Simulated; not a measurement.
Polarisabilities and homonuclear dispersion coefficients (atomic units). Method: scalar-relativistic Kohn-Sham, LB94 model potential, spin-polarised, spherical densities, finite nucleus; open shells are filled with parallel spins first (spin-orbit coupling, left out, can overturn this in heavy ions); Fermi nuclear charge, rms radius of each element as measured or else 0.836 A^(1/3) + 0.57 fm; computed with a radial shooting solver on a logarithmic mesh with Libxc functionals. Response by self-consistent Sternheimer equations with the Hartree and adiabatic LDA kernel, the relativistic mass of each level held fixed and spin-orbit coupling left out. For heavy and open-shell atoms this level of theory can miss by tens of per cent. "Uncoupled" leaves out the induced potential. Quadrupole and octupole values are given only where no p, d or f shell is open.

species      configuration  alpha1 (bohr^3)  alpha1, uncoupled  alpha2 (bohr^5)  alpha3 (bohr^7)     C6    C8  recommended alpha1
Fr+                   [Rn]            19.90              33.94            118.2             1447  203.5  6357                   -
Ho+          [Xe] 4f11 6s1            49.66              73.75                -                -  370.8     -                   -
Br3+     [Ar] 3d10 4s2 4p2            5.735              9.123                -                -  21.42     -                   -
Au3+         [Xe] 4f14 5d8            5.906              9.365                -                -  34.44     -                   -
Pa        [Rn] 5f2 6d1 7s2            121.9              231.0                -                -   1949     -          154 +/- 20
Sb+      [Kr] 4d10 5s2 5p2            23.02              37.15                -                -  182.9     -                   -
Eu3+              [Xe] 4f6            5.931              10.88                -                -  33.85     -                   -

Recommended values: Schwerdtfeger and Nagle, table of static dipole polarisabilities (2023 update), measured or computed.

Time and hardware: 7 timed runs behind this took 1.6 to 4.5 s of wall time each (median 3.2 s), on one thread (processor not recorded).
